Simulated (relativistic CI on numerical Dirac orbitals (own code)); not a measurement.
# Electric-dipole transitions in Fl⁸⁵⁺

These numbers are calculated, not measured: Dirac-Coulomb-Breit CI, KLI orbitals optimised for each configuration, QED by a radiative potential, unscaled Slater integrals (own radial code, finite nucleus).

Configurations in the expansion (outside the closed core [Ar]): 3d10.4s, 3d10.4p, 3d10.4d, 3d10.4f, 3d10.5s, 3d10.5p, 3d9.4s2, 3d10.5d, 3d10.5f, 3d9.4p2, 3d10.5g, 3d8.4s.4p2, 3d9.4s.4p, 3d9.4p.4d, 3d10.6s, 3d8.4s.4d2. Levels of other configurations are missing.

| λ vac (Å) | Lower | Upper | A (s⁻¹) | log gf | S velocity/length |
| --- | --- | --- | --- | --- | --- |
| 4.1084 | 3d10.4p 2P°_3/2 [3] | 3d10.5d 2D_5/2 [17] | 7.00e+13 | 0.03 | 0.99 |
| 4.3393 | 3d10.4d 2D_3/2 [4] | 3d10.5f 2F°_5/2 [19] | 1.34e+14 | 0.36 | 0.98 |
| 4.5933 | 3d10.4d 2D_5/2 [5] | 3d10.5f 2F°_7/2 [20] | 1.45e+14 | 0.57 | 0.99 |
| 5.0034 | 3d10.4f 2F°_5/2 [6] | 3d10.5g 2G_7/2 [22] | 2.48e+14 | 0.87 | 1.00 |
| 5.0982 | 3d10.4f 2F°_7/2 [7] | 3d10.5g 2G_9/2 [23] | 2.51e+14 | 0.99 | 0.99 |
| 5.7523 | 3d10.4p 2P°_3/2 [3] | 3d10.5s 2S_1/2 [8] | 1.03e+14 | 0.01 | 0.99 |
| 8.8695 | 3d9.4p2 2D_5/2 [18] | 3d9.4p.4d 2D°_5/2 [57] | 5.25e+13 | 0.57 | 0.98 |
| 8.9059 | 3d9.4p2 2D_5/2 [18] | 3d9.4p.4d 2F°_7/2 [56] | 5.10e+13 | 0.69 | 0.99 |
| 8.9092 | 3d9.4p2 2D_3/2 [28] | 3d9.4p.4d 2F°_5/2 [83] | 5.17e+13 | 0.57 | 0.99 |
| 8.9137 | 3d9.4p2 2D_5/2 [18] | 3d9.4p.4d 2P°_3/2 [55] | 5.07e+13 | 0.38 | 1.00 |
| 8.9470 | 3d9.4p2 2G_9/2 [41] | 3d9.4p.4d 2H°_11/2 [105] | 3.96e+13 | 0.76 | 0.99 |
| 8.9542 | 3d10.4p 2P°_1/2 [2] | 3d10.4d 2D_3/2 [4] | 3.79e+13 | 0.26 | 1.01 |
| 9.3279 | 3d9.4s.4p 4F°_9/2 [30] | 3d9.4p2 4F_9/2 [94] | 2.76e+13 | 0.56 | 1.01 |
| 9.3879 | 3d9.4s.4p 2F°_7/2 [13] | 3d9.4p2 2F_7/2 [45] | 1.59e+13 | 0.23 | 1.03 |
| 9.3936 | 3d9.4s.4p 4D°_5/2 [12] | 3d9.4p2 4D_7/2 [38] | 2.52e+13 | 0.43 | 1.01 |
| 9.3941 | 3d9.4s2 2D_5/2 [10] | 3d9.4s.4p 2D°_5/2 [37] | 4.49e+13 | 0.55 | 1.00 |
| 9.3998 | 3d9.4s2 2D_3/2 [21] | 3d9.4s.4p 2D°_3/2 [60] | 4.57e+13 | 0.38 | 1.01 |
| 9.4195 | 3d9.4s2 2D_5/2 [10] | 3d9.4s.4p 2P°_3/2 [36] | 4.50e+13 | 0.38 | 1.02 |
| 9.4263 | 3d9.4s2 2D_3/2 [21] | 3d9.4s.4p 2F°_5/2 [59] | 4.46e+13 | 0.55 | 1.02 |
| 9.4340 | 3d9.4s2 2D_5/2 [10] | 3d9.4s.4p 2F°_7/2 [35] | 4.49e+13 | 0.68 | 1.02 |
| 9.4463 | 3d9.4s.4p 2F°_5/2 [25] | 3d9.4p2 2G_7/2 [74] | 3.23e+13 | 0.54 | 1.04 |
| 9.4496 | 3d9.4s.4p 2F°_7/2 [13] | 3d9.4p2 2G_9/2 [41] | 3.23e+13 | 0.64 | 1.04 |
| 9.5115 | 3d10.4s 2S_1/2 [1] | 3d10.4p 2P°_3/2 [3] | 3.32e+13 | 0.25 | 0.99 |
| 9.5744 | 3d9.4s.4p 2F°_7/2 [35] | 3d9.4p2 4F_9/2 [94] | 3.34e+13 | 0.66 | 1.04 |
| 18.685 | 3d10.5p 2P°_1/2 [9] | 3d10.5d 2D_3/2 [14] | 1.17e+13 | 0.39 | 1.02 |
| 19.862 | 3d10.5s 2S_1/2 [8] | 3d10.5p 2P°_3/2 [11] | 9.73e+12 | 0.36 | 1.01 |
| 25.450 | 3d10.4d 2D_3/2 [4] | 3d10.4f 2F°_5/2 [6] | 1.61e+12 | -0.03 | 1.03 |
| 25.524 | 3d10.4p 2P°_3/2 [3] | 3d10.4d 2D_5/2 [5] | 2.36e+12 | 0.14 | 1.02 |
| 34.702 | 3d10.4d 2D_5/2 [5] | 3d10.4f 2F°_7/2 [7] | 6.87e+11 | 0.00 | 1.03 |
| 52.052 | 3d10.5p 2P°_3/2 [11] | 3d10.5d 2D_5/2 [17] | 7.84e+11 | 0.28 | 1.01 |

Terms are leading LS components. Brackets give the number of a level in order of energy, since labels repeat. The list gives strong lines, with weight on those to low levels, among the lowest 171 of 912 levels, so that lines to higher ones, which can be the strongest, are missing. Levels whose partners in the same complex of configurations lie outside the list can be far off, and so can their lines. Rates are taken at the computed energies, electric ones in the length gauge. A velocity-to-length ratio far from 1 marks an uncertain rate.

At this charge energies of transitions that change n are usually good to better than 1 %, and those within a shell (Δn = 0) to a few per cent.

LS names give the leading component of a level, which can be under half, so a name can repeat, a term be missing and a line seem to break the LS rules.

Run time: the run behind this took 1.7 s of wall time on one thread (processor not recorded).
